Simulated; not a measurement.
Species: GaO, net charge 0, doublet state. SMILES: [Ga]=[O]

Atoms: Ga1, O2. Bonds: Ga1-O2.

Optimised bond lengths (Å) and angles (degrees) at several levels: r2SCAN/def2-TZVP with the program; PBE0/def2-TZVP with the program; MP2/def2-TZVP with the program. The MP2 run is built on an unrestricted Hartree–Fock reference in the ²Π state (unpaired electron in a π orbital), whereas the ground state of GaO is ²Σ⁺. Its much longer bond is that of the ²Π state and is not a like-for-like comparison with the two density functionals.

```
coordinate  r2SCAN/def2-TZVP  PBE0/def2-TZVP  MP2/def2-TZVP
----------  ----------------  --------------  -------------
Ga1-O2                 1.696           1.705          1.883
```
